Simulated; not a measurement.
All-electron atom: Md XXXIII in [Xe] 4f14 5d1.

Calculated with a radial shooting solver on a logarithmic mesh with Libxc functionals: Dirac Kohn-Sham, PBE, spin-unpolarised, spherical densities, finite nucleus; open shells fill j = l - 1/2 first; Fermi nuclear charge, rms radius 5.89 fm (estimated from 0.836 A^(1/3) + 0.57 fm).

Energy parts (eV):
total: -962310.45
kinetic: 1251093.87
electron-nucleus: -2482390.27
Hartree: 283457.91
exchange-correlation: -14471.96

Orbitals (lengths in bohr, moments of r in powers of bohr; <r^-3> diverges for s and p1/2; r(90%) holds 90 % of the orbital's charge):
orbital	occ.	eigenvalue (eV)	<r^-3>	r(90%)	<r^2>	<1/r>
1s1/2	2	-146740.8	-	0.0221	0.0001990	146.4
2s1/2	2	-29216.78	-	0.0776	0.002881	37.90
2p1/2	2	-28344.37	-	0.0665	0.001934	37.99
2p3/2	4	-22185.23	49890	0.0819	0.003087	25.42
3s1/2	2	-8293.975	-	0.189	0.01870	13.63
3p1/2	2	-7885.296	-	0.180	0.01659	13.57
3p3/2	4	-6428.068	12940	0.209	0.02257	10.22
3d3/2	4	-5786.705	2327	0.186	0.01671	10.13
3d5/2	6	-5508.513	1685	0.193	0.01827	9.525
4s1/2	2	-2895.333	-	0.391	0.08424	5.884
4p1/2	2	-2703.543	-	0.390	0.08273	5.785
4p3/2	4	-2299.652	3668	0.443	0.1072	4.644
4d3/2	4	-1997.464	635.1	0.442	0.1033	4.481
4d5/2	6	-1925.315	446.8	0.456	0.1104	4.270
4f5/2	6	-1528.940	118.1	0.442	0.09701	4.051
4f7/2	8	-1508.328	109.2	0.449	0.1001	3.972
5s1/2	2	-1319.000	-	0.736	0.3096	2.846
5p1/2	2	-1234.778	-	0.752	0.3209	2.761
5p3/2	4	-1108.083	1190	0.830	0.3939	2.358
5d3/2	1	-978.0016	198.2	0.869	0.4240	2.224
5d5/2	0	-955.5781	140.9	0.889	0.4449	2.152

The highest occupied level is 5d3/2 at -978.00 eV. The density falls to 0.001 e/bohr^3 at r = 1.37 bohr. Summed over all electrons, <r^2> = 6.842 bohr^2, which gives a Langevin (diamagnetic) susceptibility term of -5.42 x 10^-6 cm^3/mol. The electron density at the nucleus is 1.328e+07 e/bohr^3.

The calculation behind this took 0.13 s (wall time) on one thread (processor not recorded).
